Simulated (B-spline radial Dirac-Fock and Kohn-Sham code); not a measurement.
# Form factor and incoherent scattering function of No⁵⁹⁺

System: No⁵⁹⁺, [Kr] 4d7.

The computed values come from a radial B-spline solver: Dirac-Fock orbitals of the configuration average with a finite nucleus. f₀ is the Fourier transform of the spherical electron density, S the Waller-Hartree incoherent function, and s = sin θ/λ.

| s (Å⁻¹) | f₀ | S |
| --- | --- | --- |
| 0 | 43.000 | 0.000 |
| 0.05 | 42.971 | 0.025 |
| 0.1 | 42.885 | 0.098 |
| 0.15 | 42.742 | 0.220 |
| 0.2 | 42.543 | 0.389 |
| 0.25 | 42.290 | 0.603 |
| 0.3 | 41.984 | 0.860 |
| 0.35 | 41.626 | 1.157 |
| 0.4 | 41.220 | 1.492 |
| 0.45 | 40.768 | 1.862 |
| 0.5 | 40.272 | 2.263 |
| 0.6 | 39.161 | 3.145 |
| 0.7 | 37.914 | 4.109 |
| 0.8 | 36.559 | 5.130 |
| 0.9 | 35.124 | 6.184 |
| 1 | 33.637 | 7.248 |
| 1.1 | 32.126 | 8.308 |
| 1.2 | 30.616 | 9.351 |
| 1.4 | 27.684 | 11.360 |
| 1.6 | 24.981 | 13.247 |
| 1.8 | 22.591 | 15.015 |
| 2 | 20.545 | 16.673 |
| 2.5 | 16.787 | 20.348 |
| 3 | 14.327 | 23.331 |
| 3.5 | 12.422 | 25.692 |
| 4 | 10.722 | 27.616 |
| 5 | 7.888 | 30.690 |
| 6 | 6.095 | 33.076 |

f₀ starts at the number of electrons, 43, and has fallen to half at s ≈ 1.91 Å⁻¹. The sum of ⟨r²⟩ over the electrons is 1.562 bohr².
